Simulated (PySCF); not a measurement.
Molfile (atoms numbered from 1):
```
C2H7GeNS2
     RDKit          3D

 13 13  0  0  0  0  0  0  0  0999 V2000
    2.6420    0.5305   -0.0247 N   0  0  0  0  0  0  0  0  0  0  0  0
    1.1769   -0.2273    0.7452 Ge  0  0  0  0  0  4  0  0  0  0  0  0
   -0.0733   -1.6878   -0.4088 S   0  0  0  0  0  0  0  0  0  0  0  0
   -1.3658   -0.4743   -0.8579 C   0  0  0  0  0  0  0  0  0  0  0  0
   -1.7441    0.4131    0.3114 C   0  0  0  0  0  0  0  0  0  0  0  0
   -0.3311    1.3968    0.9261 S   0  0  0  0  0  0  0  0  0  0  0  0
    2.4753    0.9808   -0.9205 H   0  0  0  0  0  0  0  0  0  0  0  0
    3.4671   -0.0599   -0.0849 H   0  0  0  0  0  0  0  0  0  0  0  0
    1.6729   -0.8968    2.0361 H   0  0  0  0  0  0  0  0  0  0  0  0
   -2.2350   -1.0694   -1.1787 H   0  0  0  0  0  0  0  0  0  0  0  0
   -1.0301    0.1325   -1.7128 H   0  0  0  0  0  0  0  0  0  0  0  0
   -2.1621   -0.1870    1.1337 H   0  0  0  0  0  0  0  0  0  0  0  0
   -2.5015    1.1498    0.0003 H   0  0  0  0  0  0  0  0  0  0  0  0
  1  2  1  0
  2  3  1  0
  3  4  1  0
  4  5  1  0
  5  6  1  0
  6  2  1  0
  1  7  1  0
  1  8  1  0
  2  9  1  0
  4 10  1  0
  4 11  1  0
  5 12  1  0
  5 13  1  0
M  END
```

Geometry: PBE0-D3(BJ)/def2-SVP; GIAO shifts from PySCF 2.14.0 with density-fitted response routines, gas phase, non-relativistic, averaged over equivalent atoms.

At PBE0/pcSseg-1 (175 basis functions, 36 s wall time on 1 thread of an Arm Neoverse N1, shared host):
```json
{"atoms": "N1", "δ (ppm)": "38.2"}
{"atoms": "Ge2", "δ (ppm)": "110.3"}
{"atoms": "S3/S6", "δ (ppm)": "-91.7"}
{"atoms": "C4/C5", "δ (ppm)": "40.6"}
{"atoms": "H9", "δ (ppm)": "6.07"}
{"atoms": "H11/H13", "δ (ppm)": "2.66"}
{"atoms": "H10/H12", "δ (ppm)": "2.60"}
{"atoms": "H7/H8", "δ (ppm)": "0.57"}
```

References, each an isolated molecule treated in the same way: NH3 for $^{15}$N (σref 265.67); $^{73}$Ge (σref 1330.28) vs GeMe4; $^{33}$S (σref 495.66) against CS2; TMS for $^{13}$C (σref 184.41), $^{1}$H (σref 31.27).

**Question.** What do these become at B3LYP/pcSseg-2?

**Answer.** 
| atoms | δ at B3LYP/pcSseg-2 | change |
| --- | --- | --- |
| N1 | 41.5 | +3.3 |
| Ge2 | 100.2 | -10.1 |
| S3/S6 | -41.9 | +49.8 |
| C4/C5 | 43.9 | +3.3 |
| H9 | 6.23 | +0.16 |
| H11/H13 | 2.91 | +0.25 |
| H10/H12 | 2.85 | +0.25 |
| H7/H8 | 0.69 | +0.12 |

Chemical shifts δ = σref − σ; $^{15}$N (258.52 ppm) vs NH3; $^{73}$Ge (1293.09 ppm) against GeMe4; CS2 for $^{33}$S (492.20 ppm); $^{13}$C (179.19 ppm), $^{1}$H (31.39 ppm) vs TMS, all at this level.

The largest change is at S3/S6 (sulfur bonded to C, Ge, in a 5-membered ring). Cost: 355 basis functions, 120 s wall time on 1 thread of an Arm Neoverse N1, shared host.

Relativistic effects, spin–orbit coupling among them, are left out; they matter for Ge and for the light atoms bonded to it. Experimental scales use liquid or dissolved standards, which lie at an offset from isolated NH3 (liquid NH3: subtract about 20 ppm).
